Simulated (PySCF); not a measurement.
Can point charges reproduce the dipole moment of `CSC[C@@H]([SiH3])[C@H](C)CO`?

Coordinates (GFN2-xTB, Å) and charges (e) from the PBE0/pcSseg-1 density (PySCF):

| atom | x | y | z | Mulliken | IAO | Hirshfeld | ESP-fitted |
| --- | --- | --- | --- | --- | --- | --- | --- |
| C1 | 3.342 | 0.684 | 0.163 | -0.3731 | -0.5048 | -0.1191 | -0.3977 |
| S2 | 2.775 | -0.998 | -0.215 | -0.0683 | +0.0863 | +0.0157 | -0.1399 |
| C3 | 1.132 | -0.971 | 0.561 | -0.2626 | -0.3268 | -0.0725 | -0.6573 |
| C4 | 0.163 | -0.037 | -0.148 | -0.5196 | -0.3788 | -0.1160 | +0.4126 |
| Si5 | 0.303 | -0.291 | -2.039 | +0.4820 | +0.5582 | +0.2709 | +0.0707 |
| C6 | -1.242 | -0.179 | 0.459 | -0.3355 | -0.0937 | -0.0239 | +0.1633 |
| C7 | -1.986 | -1.420 | -0.019 | -0.2145 | -0.4202 | -0.1165 | -0.5775 |
| C8 | -2.072 | 1.075 | 0.176 | +0.1320 | -0.0434 | +0.0010 | +0.1276 |
| O9 | -1.463 | 2.181 | 0.810 | -0.4526 | -0.5565 | -0.2223 | -0.7098 |
| H10 | 3.239 | 0.865 | 1.229 | +0.1439 | +0.1527 | +0.0459 | +0.1573 |
| H11 | 4.387 | 0.732 | -0.122 | +0.1546 | +0.1686 | +0.0523 | +0.1953 |
| H12 | 2.769 | 1.409 | -0.408 | +0.1513 | +0.1500 | +0.0422 | +0.1199 |
| H13 | 0.797 | -2.006 | 0.498 | +0.1606 | +0.1487 | +0.0416 | +0.2423 |
| H14 | 1.263 | -0.710 | 1.614 | +0.1501 | +0.1415 | +0.0392 | +0.2125 |
| H15 | 0.474 | 0.989 | 0.078 | +0.1691 | +0.1494 | +0.0272 | +0.0321 |
| H16 | -0.910 | 0.206 | -2.699 | -0.0974 | -0.1369 | -0.0878 | -0.0779 |
| H17 | 1.423 | 0.493 | -2.560 | -0.0695 | -0.1113 | -0.0841 | -0.0418 |
| H18 | 0.465 | -1.711 | -2.340 | -0.0596 | -0.1160 | -0.0813 | -0.0341 |
| H19 | -1.129 | -0.235 | 1.550 | +0.1185 | +0.1310 | +0.0343 | +0.0120 |
| H20 | -1.398 | -2.315 | 0.166 | +0.1189 | +0.1401 | +0.0417 | +0.1352 |
| H21 | -2.192 | -1.357 | -1.085 | +0.1260 | +0.1365 | +0.0383 | +0.1372 |
| H22 | -2.932 | -1.522 | 0.510 | +0.1184 | +0.1413 | +0.0424 | +0.1474 |
| H23 | -3.091 | 0.930 | 0.564 | +0.0992 | +0.1154 | +0.0326 | +0.0398 |
| H24 | -2.136 | 1.243 | -0.908 | +0.1000 | +0.1157 | +0.0285 | -0.0082 |
| H25 | -1.991 | 2.968 | 0.641 | +0.2281 | +0.3528 | +0.1691 | +0.4391 |

Task: Compute μ = Σ q r for each scheme (1 e·Å = 4.803 D) and compare with the dipole of the full density.

Result: The full density gives (-1.99, 1.53, 0.86) D, 2.65 D in size; dipole vectors point from the negative to the positive end.

```
    scheme     μx     μy     μz  size (D)  share of the full size (%)  angle to the full dipole (°)
  Mulliken  -2.00  -0.28  -1.65      2.60                          98                            72
       IAO  -1.38  -0.17  -0.85      1.64                          62                            66
 Hirshfeld  -0.38   0.31   0.55      0.74                          28                            30
ESP-fitted  -1.92   1.53   0.90      2.61                          98                             2
```

Task: Which set comes closest?

Result: Length of the difference vector: ESP-fitted 0.08 D, Hirshfeld 2.04 D, IAO 2.49 D, Mulliken 3.09 D. Closest: ESP-fitted. 

Task: What is left for the Hirshfeld atoms' own dipoles?

Result: The shares of the density sum to the whole, so what Σ q r misses lies in dipoles about the nuclei. The atomic dipoles sum to (-1.99, 1.53, 0.86) − (-0.38, 0.31, 0.55) = (-1.61, 1.22, 0.31) D, 2.04 D in size.

Task: With the origin at the mean of the coordinates, (0.000, 0.001, -0.141) Å, which are the largest single terms, by size, of the Mulliken dipole along the direction of the full one?

Result: O9 -5.79, H25 +3.79, C1 +3.61, Si5 -2.34, H11 -2.13 D; all 25 atoms together +0.80 D. The single terms depend on the origin, their sum doesn't.

Task: Give the size of the full dipole in other units.

Result: 2.65 D = 1.044 au = 0.552 e·Å = 8.85 × 10⁻³⁰ C·m.

One conformer (not necessarily the lowest) at the GFN2-xTB geometry, without solvent, vibrations or thermal averaging.

Cost: the PBE0/pcSseg-1 NMR shielding run behind this (25 atoms in its input) took 64 s of wall time on one thread of Arm Neoverse V1, with a peak memory of 1.2 GiB. The host was shared with other jobs, which can slow a run.
